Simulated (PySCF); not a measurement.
Intended: hydrogen sulfide (H2S), singlet, geometry from GFN2-xTB, CASSCF(2,3)/6-31G* (PySCF).

The PySCF input:
```python
from pyscf import gto, scf, mcscf
import numpy

mol = gto.M(
    atom='''
S    -0.00035523   -0.00209154    0.10204772
H    -0.03705710    0.97315096   -0.79691824
H     0.04274080   -0.93968637   -0.83584535
''',
    basis='6-31g*',
    verbose=3,
)

mf = scf.RHF(mol)
mf.kernel()
mc = mcscf.CASSCF(mf, 3, 2)
mc.fix_spin_(ss=0.0)
mc.max_cycle_macro = 1
mc.kernel()
occ = numpy.linalg.eigvalsh(mc.fcisolver.make_rdm1(mc.ci, mc.ncas, mc.nelecas))[::-1]
ss = mc.fcisolver.spin_square(mc.ci, mc.ncas, mc.nelecas)[0]
print('natural occupations', occ.round(4), ' <S^2>', round(ss, 4))
```

What the program printed (banner, timings and long lists left out):

```
converged SCF energy = -398.665628309577
CASSCF energy = -398.672533387734
CASCI E = -398.672533387734  E(CI) = -1.24414675232532  S^2 = 0.0000000
natural occupations [1.9861e+00 1.3400e-02 5.0000e-04]  <S^2> 0.0
```

Task: Why isn't this the intended calculation, and what should change?

Result: max_cycle_macro is too small. The CASSCF stops unconverged after one macro iteration, at -398.67253 Eh. The lines shown give no warning ("converged" refers only to the RHF step), so check `mc.converged`, which is False here. Mend: leave the default.
```diff
 mc.fix_spin_(ss=0.0)
-mc.max_cycle_macro = 1
 mc.kernel()
```
The mended run converges to -398.67391 Eh.
